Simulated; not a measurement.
Results of a calculation; reference values are marked as such.
O, 8 electrons, occupied as [He] 2s2 2p2 3d2 (not the ground configuration). Code: a radial shooting solver on a logarithmic mesh with Libxc functionals. Model: scalar-relativistic Kohn-Sham, BP86, spin-polarised, spherical densities, finite nucleus; open shells are filled with parallel spins first; Fermi nuclear charge, rms radius 2.6991 fm.

Normalised radial functions P(r) = r R(r), r in bohr:

```
   r/bohr * 1s up, o 1s down, + 2s down (the largest magnitude, 2.01, reaches the edge; | marks zero, & curves that meet)
 0.009186                             |+   &
  0.01187                             | +   &
  0.01533                             | +     &
   0.0198                             | +       &
  0.02578                             |  +        &
  0.03331                             |   +          &
  0.04302                             |   +             &
  0.05557                             |    +               &
  0.07179                             |     +                 &
  0.09273                             |     +                   &
   0.1198                             |     +                    &
   0.1547                             |    +                     &
   0.1999                             |   +                   &
   0.2582                             |+                  &
   0.3335                          +  |              &
   0.4343                      +      |        &
    0.561                  +          |    &
   0.7247                +            | &
   0.9361                +            |&
    1.209                  +          &
    1.562                     +       &
    2.018                         +   &
    2.606                           + &
    3.367                            +&
    4.349                             &
    5.663                             &
    7.315                             &
    9.449                             &
    12.21                             &
    15.77                             &
    20.37                             &
```

1s up: eigenvalue -547.53 eV, 0 radial nodes, <r> = 0.200 bohr, 90 % of the charge inside 0.357 bohr. 1s down: eigenvalue -545.79 eV, 0 radial nodes, <r> = 0.199 bohr, 90 % of the charge inside 0.356 bohr. 2s down: eigenvalue -44.521 eV, 1 radial node at r = 0.274 bohr, <r> = 1.05 bohr, 90 % of the charge inside 1.64 bohr.

The calculation behind this took 0.18 s on one thread (processor not recorded).
